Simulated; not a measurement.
Results of a calculation; reference values are marked as such.
Problem. Coulomb parameter of the 6d shell of the seaborgium ion Sg3+ in the model configuration [Rn] 5f14 6d2 7s1, as a second difference U = [E(n + 0.5) + E(n - 0.5) - 2 E(n)] / (0.5)^2 with all orbitals relaxed. "Bare": the charge of the atom changes with n. "Screened": the 7s shell takes up the change at fixed total charge, which measures U(6d,6d) + U(7s,7s) - 2 U(6d,7s). Code: a radial shooting solver on a logarithmic mesh with Libxc functionals. Model: scalar-relativistic Kohn-Sham, PBE, spin-unpolarised, spherical densities, finite nucleus; Fermi nuclear charge, rms radius 5.97 fm (estimated from 0.836 A^(1/3) + 0.57 fm). Estimate both.

Solution. U(bare) = 10.817 eV, U(screened by 7s) = 0.425 eV, against the Slater integral F0(6d,6d) = 12.614 eV with frozen orbitals.

Timing: 5 timed runs behind this needed 0.21 s of wall time each, on one thread (processor not recorded).
